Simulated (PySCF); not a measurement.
**Steps of a relaxation of ThO2**

ThO2 (singlet; a saddle point, relaxed within its symmetry). PySCF 2.14.0, RKS BP86, Th Stuttgart RSC 1997 with ECP60, O def2-SVP; non-relativistic Hamiltonian with scalar-relativistic core potentials where named; density fitting; no spin-orbit coupling. Origin of the start: template. Columns: position (Å) and force (eV/Å). Energies are counted from the last step; some of the 4 steps are shown. Forces carry noise of the integration grid, about 0.01 to 0.03 eV/Å.

Run from Python with OMP_NUM_THREADS=2. Where DIIS fails, smearing, a level shift and second-order steps follow.
It took 17 s on 2 threads of AMD EPYC 9R14 (Zen 4) (shared host), from the converged density of the start.

```xyz
3
step 0  E = 0.243 eV
Th    0.0000    0.0000    0.0000     0.00    0.00    0.00
O     0.0000    0.0000    1.8248     0.00    0.00    3.16
O     0.0000    0.0000   -1.8248     0.00    0.00   -3.16
```

```xyz
3
step 1  E = 0.001 eV
Th    0.0000    0.0000    0.0000     0.00    0.00    0.00
O     0.0000    0.0000    1.9002     0.00    0.00    0.18
O     0.0000    0.0000   -1.9002     0.00    0.00   -0.18
```

```xyz
3
step 2  E = 0.000 eV
Th    0.0000    0.0000    0.0000     0.00    0.00    0.00
O     0.0000    0.0000    1.9048     0.00    0.00    0.02
O     0.0000    0.0000   -1.9048     0.00    0.00   -0.02
```

Question: Where does the relaxation end?

Answer: It converges at step 3 in D∞h:
```xyz
3
step 3  E = 0
Th    0.0000    0.0000    0.0000
O     0.0000    0.0000    1.9055
O     0.0000    0.0000   -1.9055
```

Question: How did the contacts change?

Answer: 
```csv
contact,start (Å),end (Å)
Th1–O2 (O),1.825,1.905
Th1–O3 (O),1.825,1.905
```
